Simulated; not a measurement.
`BNCOC` and `BNCS` differ in one atom or group.

PBE0-D4/def2-TZVP geometries, multiplicity 1. Each molecule was computed in one conformer, which needn't be the lowest.

```json
{"property": "HOMO–LUMO gap (PBE0/def2-TZVPP) / eV", "`BNCOC`": "7.74"}
{"property": "LUMO energy (ωB97M-V/def2-TZVPP) / eV", "`BNCOC`": "1.88"}
{"property": "LUMO energy (PBE0/def2-TZVPP) / eV", "`BNCOC`": "0.08"}
{"property": "HOMO energy (ωB97M-V/def2-TZVPP) / eV", "`BNCOC`": "-10.08"}
{"property": "size of the dipole moment (B3LYP/def2-TZVPP) / D", "`BNCOC`": "2.27"}
{"property": "HOMO–LUMO gap (ωB97M-V/def2-TZVPP) / eV", "`BNCOC`": "11.97"}
```

(1) Give the same properties after the change, and the shifts. (Estimate.)

## Answers

(1) The calculation gave: 
| property | `BNCS` | shift |
| --- | --- | --- |
| HOMO–LUMO gap (PBE0/def2-TZVPP) / eV | 7.02 | -0.72 |
| LUMO energy (ωB97M-V/def2-TZVPP) / eV | 1.67 | -0.21 |
| LUMO energy (PBE0/def2-TZVPP) / eV | -0.17 | -0.25 |
| HOMO energy (ωB97M-V/def2-TZVPP) / eV | -9.43 | 0.65 |
| size of the dipole moment (B3LYP/def2-TZVPP) / D | 2.10 | -0.17 |
| HOMO–LUMO gap (ωB97M-V/def2-TZVPP) / eV | 11.11 | -0.86 |

With PBE0 the HOMO rises by 0.49 eV and the LUMO falls by 0.25 eV, so the gap narrows by about 0.74 eV. PBE moves the HOMO by 0.15 eV and ωB97M-V by 0.65 eV. Dipoles are sizes alone; their direction can turn.

B3LYP here is the variant with VWN-RPA as its local correlation; programs differ in this.

Positive LUMOs are unbound, so they and the gaps depend on the basis.

Wall-clock times of runs on species here (10 to 13 atoms): PBE0-D4/def2-TZVPP single point (2 runs), 3.1 to 4.1 s each on 2 to 4 threads; B97M-V/def2-TZVPP single point, 13 s on 2 threads; PBE0-D4/def2-TZVP relaxation (2 runs), 35 to 46 s each on 2 to 4 threads; PBE0-D4/def2-TZVP vibrational analysis, 2.9 min on 2 threads. They ran on Arm Neoverse V1 or Intel Xeon Platinum 8375C. The hosts were shared, so the times are rough. The program was a development build.
